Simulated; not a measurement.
Results of a calculation; reference values are marked as such.
Species: the francium ion Fr+. Configuration: [Rn] (the NIST ground configuration).

Code: a radial shooting solver on a logarithmic mesh with Libxc functionals. Model: scalar-relativistic Kohn-Sham, BP86, spin-polarised, spherical densities, finite nucleus; Fermi nuclear charge, rms radius 5.6951 fm.

Energy parts (eV):
part                       energy
total                  -659897.81
kinetic                 759062.82
electron-nucleus      -1656465.88
Hartree                 249210.61
exchange-correlation    -11705.35

Orbitals (lengths in bohr, moments of r in powers of bohr; <r^-3> diverges for s and p1/2):
[
 {"orbital": "1s", "occ.": "2", "eigenvalue (eV)": "-101325.2", "<1/r>": "111.3", "<r^-3>": "-", "<r^4>": "2.624e-07", "<r^2>": "0.0003056"},
 {"orbital": "2s", "occ.": "2", "eigenvalue (eV)": "-18542.57", "<1/r>": "26.21", "<r^-3>": "-", "<r^4>": "0.00003690", "<r^2>": "0.004600"},
 {"orbital": "2p", "occ.": "6", "eigenvalue (eV)": "-15683.35", "<1/r>": "22.51", "<r^-3>": "37600", "<r^4>": "0.00003193", "<r^2>": "0.004005"},
 {"orbital": "3s", "occ.": "2", "eigenvalue (eV)": "-4578.323", "<1/r>": "9.698", "<r^-3>": "-", "<r^4>": "0.001310", "<r^2>": "0.02948"},
 {"orbital": "3p", "occ.": "6", "eigenvalue (eV)": "-3772.003", "<1/r>": "8.640", "<r^-3>": "8923", "<r^4>": "0.001506", "<r^2>": "0.03102"},
 {"orbital": "3d", "occ.": "10", "eigenvalue (eV)": "-3009.591", "<1/r>": "8.065", "<r^-3>": "1039", "<r^4>": "0.001158", "<r^2>": "0.02575"},
 {"orbital": "4s", "occ.": "2", "eigenvalue (eV)": "-1111.701", "<1/r>": "4.207", "<r^-3>": "-", "<r^4>": "0.02745", "<r^2>": "0.1384"},
 {"orbital": "4p", "occ.": "6", "eigenvalue (eV)": "-847.6473", "<1/r>": "3.747", "<r^-3>": "2271", "<r^4>": "0.03736", "<r^2>": "0.1597"},
 {"orbital": "4d", "occ.": "10", "eigenvalue (eV)": "-560.8880", "<1/r>": "3.380", "<r^-3>": "237.7", "<r^4>": "0.04836", "<r^2>": "0.1764"},
 {"orbital": "4f", "occ.": "14", "eigenvalue (eV)": "-249.6816", "<1/r>": "3.019", "<r^-3>": "51.10", "<r^4>": "0.06420", "<r^2>": "0.1863"},
 {"orbital": "5s", "occ.": "2", "eigenvalue (eV)": "-226.9987", "<1/r>": "1.841", "<r^-3>": "-", "<r^4>": "0.5592", "<r^2>": "0.6287"},
 {"orbital": "5p", "occ.": "6", "eigenvalue (eV)": "-148.9843", "<1/r>": "1.589", "<r^-3>": "485.2", "<r^4>": "0.9427", "<r^2>": "0.8067"},
 {"orbital": "5d", "occ.": "10", "eigenvalue (eV)": "-63.0296", "<1/r>": "1.272", "<r^-3>": "38.29", "<r^4>": "2.343", "<r^2>": "1.221"},
 {"orbital": "6s", "occ.": "2", "eigenvalue (eV)": "-33.8346", "<1/r>": "0.7382", "<r^-3>": "-", "<r^4>": "17.74", "<r^2>": "3.474"},
 {"orbital": "6p", "occ.": "6", "eigenvalue (eV)": "-17.5314", "<1/r>": "0.5709", "<r^-3>": "61.49", "<r^4>": "49.00", "<r^2>": "5.644"}
]

The highest occupied level is 6p at -17.531 eV. The density falls to 0.001 e/bohr^3 at r = 4.20 bohr. For comparison, the ionisation energy in NIST's Atomic Spectra Database is 22 eV (semi-empirical). In exact Kohn-Sham theory the highest level is minus the ionisation energy, but local and semilocal functionals leave it too shallow, through self-interaction and a potential that decays too fast; potentials with the right tail come closer. The electron density at the nucleus is 4.461e+06 e/bohr^3 (large components only). Summed over all electrons, <r^2> = 65.26 bohr^2, which gives a Langevin (diamagnetic) susceptibility term of -51.7 x 10^-6 cm^3/mol.

Run on one thread of a shared host, so times are rough (Intel(R) Xeon(R) Platinum 8259CL CPU @ 2.50GHz): 0.45 s of CPU time, 0.45 s wall, 15 iterations on 2360 mesh points.

Beside tabulated values, note that scalar-relativistic runs lack spin-orbit coupling.
